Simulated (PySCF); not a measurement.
The aim was a calculation of C₄H₃O (SMILES [c]1ccco1), doublet, geometry from GFN2-xTB with B3LYP/6-31G, TDA (PySCF).

Here is a job for PySCF.
```python
from pyscf import gto, scf, dft, tdscf

mol = gto.Mole()
mol.atom = '''
    O    -0.00407297    0.07202035    1.17779240
    C     0.01523432    1.11149462    0.36439717
    C    -0.01720427   -1.02440881    0.38574577
    C     0.01590251    0.77672463   -0.94435828
    C    -0.00581900   -0.65162965   -0.92354072
    H    -0.03380726   -1.98146239    0.86699691
    H     0.02937772    1.41963845   -1.79726451
    H    -0.01166803   -1.28742368   -1.78553519
'''
mol.basis = '6-31g'
mol.spin = 1
mol.verbose = 4
mol.build()

mf = dft.UKS(mol)
mf.xc = 'b3lyp'
mf.kernel()
td = mf.TDA()
td.nstates = 5
td.max_cycle = 1
td.kernel()
td.analyze()
```

What the program printed (banner, timings and long lists left out):

```
Excitation energies (eV)
[1.58954021 3.46623238 4.57057176 6.07935769 8.61421965]

** Excitation energies and oscillator strengths **
Excited State   1:      1.58954 eV    780.00 nm  f=0.0014
      16b ->   18b     -0.10228
      17b ->   18b     -0.99476
Excited State   2:      3.46623 eV    357.69 nm  f=0.0003
      16b ->   18b      0.99476
      17b ->   18b     -0.10228
Excited State   3:      4.57057 eV    271.27 nm  f=0.0030
      18a ->   19a      0.70508
      17b ->   19b      0.70883
Excited State   4:      6.07936 eV    203.94 nm  f=0.0000
      18a ->   19a     -0.10749
      15b ->   18b      0.98492
      17b ->   19b      0.13559
Excited State   5:      8.61422 eV    143.93 nm  f=0.5673
      18a ->   19a      0.70094
      15b ->   18b      0.17179
      17b ->   19b     -0.69223

** Transition electric dipole moments (AU) **
state          X           Y           Z        Dip. S.      Osc.
  1         0.1921     -0.0029      0.0008      0.0369      0.0014
  2        -0.0581      0.0009     -0.0003      0.0034      0.0003
  3        -0.0006      0.0064      0.1645      0.0271      0.0030
  4        -0.0000      0.0000      0.0015      0.0000      0.0000
  5         0.0255      1.6265     -0.2042      2.6879      0.5673

** Transition velocity dipole moments (imaginary part, AU) **
state          X           Y           Z        Dip. S.      Osc.
  1        -0.0221      0.0003     -0.0001      0.0005      0.0056
  2         0.0101     -0.0002      0.0000      0.0001      0.0005
  3        -0.0001     -0.0000      0.0286      0.0008      0.0032
  4        -0.0001     -0.0014      0.0205      0.0004      0.0013
  5         0.0041      0.2590     -0.0357      0.0684      0.1440

** Transition magnetic dipole moments (imaginary part, AU) **
state          X           Y           Z
  1         0.0040      0.1843     -0.2661
  2        -0.0019     -0.0911      0.1100
  3         0.0265     -0.0004      0.0001
  4        -0.1938      0.0029     -0.0009
  5        -0.4615      0.0070     -0.0020
```

Question: What went wrong, and how is it mended?

Answer: td.max_cycle is too small. The SCF converges but the excited states don't; just above the part shown, the log says `TD-SCF states [0, 1, 2, 3, 4] not converged.` Mend: leave the default.
```diff
 td.nstates = 5
-td.max_cycle = 1
 td.kernel()
```
The mended run converges to excitation energies of 1.508, 3.447, 4.362, 5.716 and 5.935 eV. The ground-state SCF energy, -229.24314 Eh, is the same in both runs.
